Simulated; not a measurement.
Species: Fm. Configuration: [Rn] 5f12 7s1 6f1 (not the ground configuration).

Method: Dirac Kohn-Sham, PBE, spin-unpolarised, spherical densities, point nucleus; open shells fill j = l - 1/2 first; computed with a radial shooting solver on a logarithmic mesh with Libxc functionals.

Energy parts (hartree):
total: -34923.0380
kinetic: 45298.3410
electron-nucleus: -92505.9771
Hartree: 12846.1140
exchange-correlation: -561.5159

Orbitals (lengths in bohr, moments of r in powers of bohr; <r^-3> diverges for s and p1/2):
| orbital | occ. | eigenvalue (hartree) | <r^-3> | <r^2> | small-component weight |
|---|---|---|---|---|---|
| 1s1/2 | 2 | -5239.424 | - | 0.0002039 | 1.56e-01 |
| 2s1/2 | 2 | -1010.973 | - | 0.002964 | 3.74e-02 |
| 2p1/2 | 2 | -976.7249 | - | 0.002003 | 3.75e-02 |
| 2p3/2 | 4 | -761.5056 | 48050 | 0.003160 | 3.05e-02 |
| 3s1/2 | 2 | -261.8226 | - | 0.01928 | 1.30e-02 |
| 3p1/2 | 2 | -246.3844 | - | 0.01718 | 1.29e-02 |
| 3p3/2 | 4 | -195.7065 | 12370 | 0.02321 | 1.08e-02 |
| 3d3/2 | 4 | -172.3549 | 2220 | 0.01723 | 1.07e-02 |
| 3d5/2 | 6 | -162.6391 | 1619 | 0.01880 | 1.03e-02 |
| 4s1/2 | 2 | -69.89835 | - | 0.08791 | 4.86e-03 |
| 4p1/2 | 2 | -62.80040 | - | 0.08686 | 4.75e-03 |
| 4p3/2 | 4 | -49.04304 | 3419 | 0.1126 | 3.95e-03 |
| 4d3/2 | 4 | -38.10309 | 586.4 | 0.1096 | 3.74e-03 |
| 4d5/2 | 6 | -35.66619 | 414.8 | 0.1174 | 3.55e-03 |
| 4f5/2 | 6 | -21.25024 | 107.6 | 0.1062 | 3.21e-03 |
| 4f7/2 | 8 | -20.57346 | 99.47 | 0.1098 | 3.13e-03 |
| 5s1/2 | 2 | -16.15513 | - | 0.3595 | 1.69e-03 |
| 5p1/2 | 2 | -13.24065 | - | 0.3836 | 1.58e-03 |
| 5p3/2 | 4 | -9.68115 | 878.4 | 0.4981 | 1.28e-03 |
| 5d3/2 | 4 | -5.48370 | 129.1 | 0.6027 | 1.06e-03 |
| 5d5/2 | 6 | -4.95890 | 89.46 | 0.6501 | 9.90e-04 |
| 6s1/2 | 2 | -2.37827 | - | 1.761 | 4.04e-04 |
| 6p1/2 | 2 | -1.51974 | - | 2.218 | 3.20e-04 |
| 6p3/2 | 4 | -0.98185 | 120.9 | 3.233 | 2.17e-04 |
| 5f5/2 | 6 | -0.39908 | 12.11 | 1.506 | 5.20e-04 |
| 5f7/2 | 6 | -0.32727 | 10.71 | 1.656 | 4.89e-04 |
| 7s1/2 | 1 | -0.28752 | - | 13.84 | 4.69e-05 |
| 6f5/2 | 1 | -0.01581 | 0.001462 | 315.5 | 9.58e-07 |
| 6f7/2 | 0 | -0.01580 | 0.001759 | 315.8 | 9.72e-07 |

The highest occupied level is 6f5/2 at -0.430 eV. The density falls to 0.001 e/bohr^3 at r = 4.36 bohr. Summed over all electrons, <r^2> = 382.9 bohr^2, which gives a Langevin (diamagnetic) susceptibility term of -303 x 10^-6 cm^3/mol.

Cost: the run behind this took 0.25 s of wall time on one thread (processor not recorded).
